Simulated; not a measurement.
Reactions of C₃H₅BS (`BC1=C(C)S1`).

Calculated with an electronic-structure code (gas phase, PBE0-D4/def2-TZVP geometries, no zero-point term in ΔE). CCSD(T)/CBS adds triple-zeta CCSD(T) − MP2 to the extrapolated MP2 energy (def2 sets, frozen cores). Functionals use def2-TZVPP. For Ge outer-core shells are correlated without core-valence functions, which leaves a few kJ/mol of doubt a bond. Scalar relativity is left out up to krypton. Each species was taken in one conformer, which may not be the lowest.

```csv
reaction,PBE0-D4 (kJ/mol),CCSD(T)/CBS(def2) (kJ/mol)
`BC1=C(C)S1` + `OC(O)O` → `BOC(O)O` + `CC1=CS1`,-50,-66
`BC1=C(C)S1` + `C=CCC` → `B/C=C/CC` + `CC1=CS1`,50,40
`BC1=C(C)S1` + `CC(C)N` → `BC(C)C` + `CC1=C(N)S1`,56,61
`BC1=C(C)S1` + `CCN[SiH2]Cl` → `BN(CC)[SiH2]Cl` + `CC1=CS1`,-49,-66
`BC1=C(C)S1` + `F[C@H]1[SiH2][C@@H]1F` → `B[SiH]1[C@@H](F)[C@@H]1F` + `CC1=CS1`,77,71
`BC1=C(C)S1` + `C=C[NH][GeH3]` → `BC(=C)[NH][GeH3]` + `CC1=CS1`,60,45
`BC1=C(C)S1` + `C=C([SiH3])S` → `BSC(=C)[SiH3]` + `CC1=CS1`,-25,-37
```

Largest T1 diagnostic: 0.018, for `BC1=C(C)S1`.

Wall times of runs on species here: PBE0-D4/def2-TZVP vibrational analysis (10 runs), 61 s to 5.3 min each. They ran on 2 to 4 threads of various Arm Neoverse and Intel Xeon processors (where recorded). Some shared hosts; development build.
